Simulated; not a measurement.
`C=[N][GeH]([F])[Cl]` and `[F][GeH]([SH])[Cl]` differ in one atom or group.

PBE0-D4/def2-TZVP geometries, multiplicity 1. Each molecule was computed in one conformer, which needn't be the lowest.

Scalar relativity is left out up to krypton.

| property | `C=[N][GeH]([F])[Cl]` |
| --- | --- |
| LUMO energy (ωB97M-V/def2-TZVPP) / eV | 0.74 |
| HOMO–LUMO gap (PBE0/def2-TZVPP) / eV | 6.37 |
| size of the dipole moment (PBE/def2-TZVPP) / D | 2.38 |
| HOMO–LUMO gap (PBE/def2-TZVPP) / eV | 3.87 |
| zero-point energy (PBE0-D4/def2-TZVP) / kJ/mol | 111.9 |
| HOMO energy (ωB97M-V/def2-TZVPP) / eV | -10.15 |

Task: Give the same properties after the change, and the shifts. (Estimate.)

Result: Computed: 
| property | `[F][GeH]([SH])[Cl]` | shift |
| --- | --- | --- |
| LUMO energy (ωB97M-V/def2-TZVPP) / eV | 1.04 | 0.30 |
| HOMO–LUMO gap (PBE0/def2-TZVPP) / eV | 7.25 | 0.88 |
| size of the dipole moment (PBE/def2-TZVPP) / D | 1.34 | -1.04 |
| HOMO–LUMO gap (PBE/def2-TZVPP) / eV | 4.97 | 1.10 |
| zero-point energy (PBE0-D4/def2-TZVP) / kJ/mol | 55.9 | -56.0 |
| HOMO energy (ωB97M-V/def2-TZVPP) / eV | -10.46 | -0.31 |

With PBE0 the HOMO falls by 0.37 eV and the LUMO rises by 0.51 eV, so the gap widens by about 0.88 eV. PBE moves the HOMO by -0.46 eV and ωB97M-V by -0.31 eV. The zero-point energy changes by -56.0 kJ/mol with -6 modes. Dipoles are sizes alone; their direction can turn.

Positive LUMOs are unbound, so they and the gaps depend on the basis.

Wall-clock times of runs on species here (6 to 8 atoms): PBE0-D4/def2-TZVPP single point (2 runs), 1.8 to 3.5 s each; B97M-V/def2-TZVPP single point (2 runs), 3.1 to 7 s each; wB97M-V/def2-TZVPP single point (2 runs), 5.5 to 12 s each; PBE0-D4/def2-TZVP relaxation (2 runs), 28 to 39 s each; PBE0-D4/def2-TZVP vibrational analysis (2 runs), 76 s to 1.7 min each. They ran on 2 to 4 threads of Intel Xeon 6975P-C (where recorded). Some hosts were shared, and the program was a development build.
